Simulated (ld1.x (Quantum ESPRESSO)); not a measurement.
**Plane-wave convergence, PAW potential for indium (In)**

ld1.x (Quantum ESPRESSO) 7.5 input, shortened:

```
&input
   title='In', zed=49., rel=1, dft='PBE', iswitch=3,
   config='[Kr] 4d10 5s2 5p1'
 /
 &inputp
   pseudotype=3, lpaw=.true., tm=.true., lloc=-1, rcloc=2.15,
   nlcc=.true., new_core_ps=.true.,
   which_augfun='BG', rmatch_augfun=0.95
 /
6
5S  1  0   2.00   0.00  2.10  2.40  0.0
5S  1  0   0.00  -0.25  2.10  2.40  0.0
5P  2  1   1.00   0.00  2.85  3.10  0.0
5P  2  1   0.00   0.50  2.85  3.10  0.0
4D  3  2  10.00   0.00  1.15  1.60  0.0
4D  3  2   0.00   2.15  1.15  1.60  0.0
 &test
   configts(1)='4d10 5s2 5p1'
 /
```

The pseudo-atom Hamiltonian at the reference potential is diagonalised in spherical Bessel functions j_l(qr) that vanish at 20 bohr, with q² up to the cutoff. All-electron valence levels (Ry): 5s -0.6035, 5p -0.1851, 4d -1.3688.

Question: How do the lowest levels (Ry) of each channel move with the cutoff, and are there ghosts?

Answer:

| cutoff (Ry) | s #1 | p #1 | p #2 | d #1 | d #2 | f #1 | Σ f·Δε (mRy) |
| --- | --- | --- | --- | --- | --- | --- | --- |
| 8 | -0.6034 | -0.1851 | 0.0239 | -0.1806 | 0.0503 | 0.0989 | 11882.4 |
| 12 | -0.6035 | -0.1851 | 0.0238 | -0.6676 | 0.0454 | 0.0989 | 7012.5 |
| 15 | -0.6035 | -0.1851 | 0.0238 | -0.8900 | 0.0445 | 0.0989 | 4788.3 |
| 21 | -0.6035 | -0.1851 | 0.0238 | -1.2267 | 0.0435 | 0.0989 | 1421.1 |
| 30 | -0.6035 | -0.1851 | 0.0238 | -1.3390 | 0.0432 | 0.0989 | 298.3 |
| 40 | -0.6035 | -0.1851 | 0.0238 | -1.3666 | 0.0430 | 0.0989 | 22.3 |
| 45 | -0.6035 | -0.1851 | 0.0238 | -1.3678 | 0.0430 | 0.0989 | 10.5 |
| 55 | -0.6035 | -0.1851 | 0.0238 | -1.3680 | 0.0429 | 0.0989 | 7.8 |
| 70 | -0.6035 | -0.1851 | 0.0238 | -1.3687 | 0.0429 | 0.0989 | 1.6 |
| 80 | -0.6035 | -0.1851 | 0.0238 | -1.3687 | 0.0429 | 0.0989 | 1.0 |
| 100 | -0.6035 | -0.1851 | 0.0238 | -1.3688 | 0.0429 | 0.0989 | 0.6 |
| 400 | -0.6035 | -0.1851 | 0.0238 | -1.3688 | 0.0429 | 0.0989 | 0.0 |

Result: no extra level below or beside the all-electron valence levels (s, p, d, f tested); 10 mRy is reached at 50 Ry and 1 mRy at 80 Ry.

Test run stopped at test 4 of 7 (negative rho).

The calculation behind this took 1.6 s of wall time on one thread (processor not recorded).
